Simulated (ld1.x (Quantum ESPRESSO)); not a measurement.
# Configuration tests for Zr (ultrasoft)

```json
{
 "Element": "zirconium",
 "Generator": "ld1.x (Quantum ESPRESSO) 7.5",
 "Type": "ultrasoft",
 "Functional": "PW91",
 "Relativity": "scalar-relativistic",
 "Frozen core": "[Kr]",
 "Valence charge": "4",
 "Reference configuration": "4d1 5s0 5p0 (charge +3)",
 "Partial waves": "5s (bound, empty): rcut 2.40, rcutus 2.90 bohr; 5s channel at -1.35 Ry: rcut 2.40, rcutus 2.90 bohr; 5p (bound, empty): rcut 2.25, rcutus 3.00 bohr; 5p channel at -0.6 Ry: rcut 2.25, rcutus 3.00 bohr; 4d (bound): rcut 1.75, rcutus 2.35 bohr; 4d channel at 0.5 Ry: rcut 1.75, rcutus 2.35 bohr",
 "Local potential": "all-electron potential smoothed inside 2.15 bohr (lloc = -2)",
 "Core correction": "a·sin(br)/r model core, default radius (core density twice the valence density)",
 "Augmentation charge": "built from norm-conserving waves at rcut, not smoothed further"
}
```

Energies are relative to the spin-unpolarised reference configuration 4d1 5s0 5p0; without spin polarisation the order of configurations can differ from experiment. Not all tests gave a result: test run stopped at test 4 of 7 (negative rho). The frozen-core shift is the all-electron ΔE with the core orbitals held at their reference shape minus the fully relaxed ΔE.

| valence configuration | charge | ΔE all-electron (eV) | error AE − PS (meV) | frozen-core shift (meV) |
| --- | --- | --- | --- | --- |
| 4d2 5s2 5p0 | 0 | -42.855 | -208 | +327 |
| 4d2 5s1 5p0 | +1 | -35.666 | -215 | +312 |
| 4d2 5s0 5p0 | +2 | -22.687 | -175 | +233 |

ld1.x printed “convergence not achieved” for 1 of the counted tests; its residual had stalled under 1e-8, short of the target of 1e-14.

A Bessel basis up to 400 Ry misses an occupied level by 0.20 Ry, so cutoffs and ghosts were not judged.

Time and hardware: the run behind this needed 2.1 s on one thread (processor not recorded).
